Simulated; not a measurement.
Species: Mt. Configuration: [Rn] 5f14 6d8 7s1 (a chosen configuration; the ground configuration is not known).

Calculated with a radial shooting solver on a logarithmic mesh with Libxc functionals: scalar-relativistic Kohn-Sham, PBEsol, spin-polarised, spherical densities, point nucleus; open shells are filled with parallel spins first (spin-orbit coupling, left out, can overturn this in heavy ions).

Energy parts (hartree):
| part | energy |
|---|---|
| total | -43692.3520 |
| kinetic | 57344.3514 |
| electron-nucleus | -116083.3128 |
| Hartree | 15686.2997 |
| exchange-correlation | -639.6903 |

Orbitals (lengths in bohr, moments of r in powers of bohr; r(max) is where P^2 peaks):
orbital  occ.  eigenvalue (hartree)   <1/r>    r(max)
1s up       1             -6599.497   178.2  0.005607
1s down     1             -6599.497   178.2  0.005607
2s up       1             -1325.679   41.91   0.03597
2s down     1             -1325.676   41.91   0.03597
2p up       3             -1008.517   30.21   0.03306
2p down     3             -1008.515   30.21   0.03306
3s up       1             -352.1405   14.97    0.1038
3s down     1             -352.1395   14.97    0.1038
3p up       3             -267.3499   11.81    0.1120
3p down     3             -267.3489   11.81    0.1120
3d up       5             -214.2014   10.68   0.09255
3d down     5             -214.1998   10.68   0.09255
4s up       1             -98.76137   6.534    0.2303
4s down     1             -98.75945   6.534    0.2303
4p up       3             -71.36593   5.344    0.2565
4p down     3             -71.36410   5.344    0.2565
4d up       5             -51.13069   4.791    0.2591
4d down     5             -51.12856   4.791    0.2591
4f up       7             -31.90290   4.438    0.2189
4f down     7             -31.90088   4.438    0.2189
5s up       1             -24.71231   3.077    0.4609
5s down     1             -24.70811   3.077    0.4609
5p up       3             -15.69036   2.523    0.5266
5p down     3             -15.68648   2.523    0.5266
5d up       5              -8.43061   2.145    0.5809
5d down     5              -8.42644   2.145    0.5809
6s up       1              -4.11203   1.364    0.9282
6s down     1              -4.09570   1.367    0.9274
6p up       3              -1.82377   1.034     1.136
6p down     3              -1.79139   1.040     1.133
5f up       7              -1.77925   1.677    0.6545
5f down     7              -1.77081   1.680    0.6544
7s up       1              -0.30745  0.4714     2.277
7s down     0              -0.25345  0.4614     2.288
6d up       5              -0.20747  0.6424     1.555
6d down     3              -0.15505  0.6428     1.541

The highest occupied level is 6d down at -4.219 eV. The configuration is held as typed, so some empty levels lie below it. Spin moment in Bohr magnetons: 3. The density falls to 0.001 e/bohr^3 at r = 4.50 bohr.

Run time: the run behind this needed 0.42 s on one thread (processor not recorded).
